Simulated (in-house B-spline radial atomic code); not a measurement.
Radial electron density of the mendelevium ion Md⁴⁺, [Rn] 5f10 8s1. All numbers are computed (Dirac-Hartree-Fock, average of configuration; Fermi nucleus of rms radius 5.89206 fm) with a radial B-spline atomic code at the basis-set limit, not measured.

Columns: r (bohr), 4πr²n(r) (electrons per bohr), bar.

```
0.000198    4.449 #
0.000252    6.351 #
0.000321    8.955 ##
0.000409    12.48 ###
0.000521     17.2 ####
0.000663    23.43 #####
0.000844    31.58 #######
 0.00108     42.3 #########
 0.00137    55.28 ############
 0.00174    71.11 ################
 0.00222    89.92 ####################
 0.00283    110.6 #########################
  0.0036    131.3 #############################
 0.00459    149.7 #################################
 0.00584    162.4 ####################################
 0.00744    166.4 #####################################
 0.00947    161.2 ####################################
  0.0121    150.4 #################################
  0.0154    143.5 ################################
  0.0196    150.2 #################################
  0.0249    171.9 ######################################
  0.0317    195.2 ###########################################
  0.0404    197.6 ############################################
  0.0514    176.6 #######################################
  0.0655    163.1 ####################################
  0.0834    182.2 ########################################
   0.106    198.5 ############################################
   0.135    167.2 #####################################
   0.172    130.5 #############################
   0.219    142.2 ################################
   0.279    143.3 ################################
   0.356    93.07 #####################
   0.453    56.92 #############
   0.577    52.98 ############
   0.734    44.08 ##########
   0.935    28.91 ######
    1.19    18.04 ####
    1.52    9.599 ##
    1.93     3.66 #
    2.46   0.8388 
    3.13  0.07981 
    3.99   0.2004 
    5.08    0.327 
    6.47   0.1439 
    8.24  0.01885 
    10.5 0.0006261 
    13.4 3.82e-06 
      17 3.472e-09
```

On this grid the curve has 5 maxima, near 0.00744, 0.0404, 0.106, 0.279, 5.08 bohr.

The 8s1/2 radial function P(r) = rR(r), positive near the nucleus, with its small component Q(r) (sign convention: Q ≈ (P' + κP/r)/2c):

```csv
r (bohr),P,Q
0.000198,0.008675,-0.003137
0.000321,0.01211,-0.004881
0.000521,0.01657,-0.007075
0.000844,0.02214,-0.009832
0.00137,0.02868,-0.01324
0.00222,0.03525,-0.01715
0.0036,0.03952,-0.02104
0.00584,0.03678,-0.02358
0.00947,0.02011,-0.02235
0.0154,-0.01461,-0.01449
0.0249,-0.05215,-0.000163
0.0404,-0.04514,0.01246
0.0655,0.03832,0.008802
0.106,0.0728,-0.007027
0.172,-0.07397,-0.005055
0.279,-0.04439,0.006881
0.453,0.1582,-0.001515
0.734,-0.1267,-0.00312
1.19,-0.135,0.003001
1.93,0.3444,0.0002858
3.13,-0.03618,-0.002062
5.08,-0.5718,0.0005944
8.24,-0.1373,0.0003971
13.4,-0.001955,7.166e-06
```

Timing: the run behind this took 2.1 s of wall time on one thread (processor not recorded).
